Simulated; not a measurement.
Reactions of C2H5BBrCl (`CB(Cl)CBr`).

Calculated with an electronic-structure code (gas phase, PBE0-D4/def2-TZVP geometries, no zero-point term in ΔE). CCSD(T)/CBS adds triple-zeta CCSD(T) − MP2 to the extrapolated MP2 energy (def2 sets, frozen cores). This one scheme is used for every species. Triplets are unrestricted, without spin–orbit coupling. For Br, Ga, Ge, Se outer-core shells are correlated without core-valence functions, which leaves a few kJ/mol of doubt a bond. Scalar relativity is left out up to krypton. One conformer a species, not always the lowest. Close contacts that the SMILES don't draw, and that count in the energies: Br···Ga 2.83 Å in `[CH3][GaH][CH2]Br`; Br···B 2.47 Å in `CBCBr`.

(1) Order these by ΔE at CCSD(T)/CBS, lowest first. (An estimate is asked.)
A. `CB(Cl)CBr` + `[CH3][GeH3]` → `[GeH3][CH2]CBr` + `CBCl`
B. `CB(Cl)CBr` + `C=[Se]` → `CBCBr` + `ClC=[Se]`
C. `CB(Cl)CBr` → `BCC(Cl)Br`
D. `CB(Cl)CBr` + `CF` → `CB(Cl)CF` + `CBr`
E. `CB(Cl)CBr` + `[SiH3]N[SiH3]` → `CB(Cl)N([SiH3])[SiH3]` + `CBr`
F. `CB(Cl)CBr` → `CB(Cl)Br` + `[CH2]` (triplet)
G. `CB(Cl)CBr` + H₂Se → `CB(Cl)[SeH]` + `CBr`
H. `CB(Cl)CBr` + `[CH3][GaH][CH2]F` → `CB(Cl)CF` + `[CH3][GaH][CH2]Br`

Largest T1 diagnostic: 0.015, for `C=[Se]`.

## Answers

(1) E (-101.5 kJ/mol), G (-62.7 kJ/mol), H (-20.2 kJ/mol), D (+8.6 kJ/mol), A (+49.7 kJ/mol), B (+139.9 kJ/mol), C (+220.9 kJ/mol), F (+351.4 kJ/mol).

Wall times of runs on species here: PBE0-D4/def2-TZVP vibrational analysis (14 runs), 1.9 s to 5.3 min each. They ran on 2 to 4 threads of various AMD EPYC, Arm Neoverse and Intel Xeon processors (where recorded), plus one NVIDIA H100 GPU for one of the runs. Some shared hosts and GPUs; development build.
